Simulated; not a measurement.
Consider the redistribution: `[CH3][W](=[O])(=[O])[F]` + `[NH2][Mg][OH]` → `[O]=[W](=[O])([OH])[F]` + `[CH3][Mg][NH2]`.

Computed with an electronic-structure code on PBE0-D4/def2-TZVP structures; ΔE is electronic, products minus reactants. CCSD(T)/CBS adds triple-zeta CCSD(T) − MP2 to the extrapolated MP2 energy (def2 sets, frozen cores). Functionals use def2-TZVPP. Elements past krypton have def2 core potentials. For Mg, W outer-core shells are correlated without core-valence functions, which leaves a few kJ/mol of doubt a bond. Each species was taken in one conformer, which may not be the lowest.

`[CH3][W](=[O])(=[O])[F]`:

```xyz
8

C     0.328   -0.224   -1.027
W    -0.304    0.196    0.932
O     1.099    0.061    1.877
O    -0.772    1.828    0.893
F    -1.667   -0.960    1.448
H     0.703   -1.251   -1.076
H     1.127    0.455   -1.332
H    -0.514   -0.106   -1.715
```

`[NH2][Mg][OH]`:

```xyz
6

N     0.967    0.239    1.093
Mg   -0.238   -0.090   -0.315
O    -1.323   -0.445   -1.668
H     1.030   -0.275    1.958
H     1.679    0.953    1.116
H    -2.115   -0.381   -2.185
```

`[O]=[W](=[O])([OH])[F]`:

Cartesian coordinates in Å:
```
O 0.442 -1.330 -1.349
W 0.093 0.052 -0.424
O 1.559 0.853 -0.116
O -0.674 -0.495 1.193
F -1.040 1.172 -1.377
H -0.380 -0.252 2.073
```

`[CH3][Mg][NH2]`:

Cartesian coordinates in Å:
```
C 0.889 -0.448 -1.436
Mg -0.170 0.085 0.272
N -1.133 0.570 1.827
H 1.817 0.125 -1.532
H 0.308 -0.273 -2.347
H 1.166 -1.507 -1.428
H -1.984 0.145 2.164
H -0.894 1.302 2.479
```

CCSD(T)/CBS gives +7.8 kcal/mol.

Q: Another level gave +5.1 kcal/mol. Which?
A. LC-ωPBE/def2-TZVPP
B. HF/def2-TZVPP
C. revPBE/def2-TZVPP
D. PBE0/def2-TZVPP

A: D. PBE0 5.1, LC-ωPBE 6.0, revPBE 3.8, HF/def2-TZVPP 7.2 kcal/mol.

Largest T1 diagnostic among the species: 0.023, so the coupled-cluster value is less sure than usual.

At CCSD(T), def2-SVP lies +1.6 kcal/mol from the extrapolated value and def2-TZVPP −0.9 kcal/mol. From r2SCAN to r2SCAN0 (25 % exact exchange), in def2-TZVPP and without D4, ΔE moves by +1.0 kcal/mol.

CCSD(T)/CBS has its own doubt, a few kJ/mol and more with outer-core shells, so smaller differences from it don't rank the levels.

Wall-clock times of runs on species here (6 to 8 atoms): PBE0-D4/def2-TZVPP single point (4 runs), 0.6 to 2.7 s each on 2 to 4 threads; LC-wPBE/def2-TZVPP single point, 1.6 s on 4 threads; CCSD(T)/def2-SVP single point (4 runs), 0.6 to 6.5 s each on 2 to 4 threads; PBE0-D4/def2-TZVP relaxation (4 runs), 4.9 to 13 s each on 2 to 4 threads; PBE0-D4/def2-TZVP vibrational analysis (4 runs), 16 to 67 s each on 2 to 4 threads; CCSD(T)/def2-TZVPP single point (4 runs), 6 s to 1.7 min each on 2 to 4 threads. They ran on Arm Neoverse V2 or Intel Xeon Platinum 8488C (where recorded). Some hosts were shared with other jobs. The program was a development build.
